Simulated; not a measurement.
Input:

Input:
```yaml
crystal:
  periodic: [false, false, false]
  atoms:
    - {symbol: C, position_ang: [0.01425900, -0.00055452, -0.74078245]}
    - {symbol: O, position_ang: [0.00715209, 0.00561026, 0.56769156]}
    - {symbol: H, position_ang: [0.88752270, 0.26011238, 0.88741297]}
    - {symbol: H, position_ang: [-1.03029347, -0.30166734, -0.98425072]}
basis:
  gaussian:
    orbitals: def2-TZVP
hamiltonian:
  xc: {name: wB97X-V}
relax: {f_tol: 0.003, max_steps: 100}
```

**Question.** Predict the final energy.

**Answer.** -114.42751 Eh (wB97X-V/def2-TZVP) for relaxed closed-shell singlet trans-hydroxymethylene (H–C–O–H), a higher-energy isomer of formaldehyde. The basis has 74 functions.
